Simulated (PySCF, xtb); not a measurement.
C6H6O, SMILES O1CC=C1CC#C.

GFN2-xTB (xtb 6.7.1) at its own geometry gives an orbital gap of 4.77 eV and a dipole moment of 1.10 D.

Geometry optimised at B3LYP-D3(BJ)/def2-SVP. The structure was generated by enumeration, and PubChem lists no compound with its InChIKey, so it may never have been made. Other conformers were not sampled.

### Question
What does PySCF with ωB97X/def2-TZVP give? (The exact figures need the calculation; the answer reports its results.)

### Answer
gap 11.45 eV (levels -8.96 and 2.49 eV), dipole 1.48 D.
